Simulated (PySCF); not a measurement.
A GIAO shielding run with PySCF (density fitting, non-relativistic, gas phase) on `CC(=O)[C@@H]1C[Si@H](Cl)O[SiH2]1`, C₄H₉ClO₂Si₂:

```
$ OMP_NUM_THREADS=1 python probes_run.py task.json out

{"job": {"kind": "nmr", "xc": "PBE0", "basis": "pcSseg-1"}, "charge": 0, "multiplicity": 1}
C     -2.654351     0.443607    -0.573666
C     -1.425422     0.225499     0.280109
O     -1.396101     0.517103     1.452738
C     -0.250780    -0.324930    -0.457913
C      0.757438    -1.046124     0.449217
Si     2.504505    -0.782371    -0.258731
Cl     3.883618    -0.291716     1.093106
O      2.200816     0.543321    -1.183435
Si     0.689672     1.141073    -1.301369
H     -3.357672     1.092711    -0.058559
H     -3.134518    -0.517806    -0.749573
H     -2.381831     0.873347    -1.534230
H     -0.599190    -0.995841    -1.246592
H      0.478926    -2.094193     0.563140
H      0.684128    -0.599968     1.446205
H      2.994023    -1.793236    -1.183415
H      0.379589     1.227870    -2.722089
H      0.618390     2.387972    -0.556121
```

Hardware: 1 thread of an Arm Neoverse V1, shared host. The job also computes population analyses, field gradients, ring-centre shieldings.

Question: How large is the calculation?

Answer: 94 electrons, 219 basis functions and 1207 auxiliary functions.

Question: How long does it take, and how much memory does it need?

Answer: 52 s of wall time, with 14 SCF cycles and 5 response iterations; peak memory 0.91 GiB. Times on a shared host scatter by some tens of per cent.
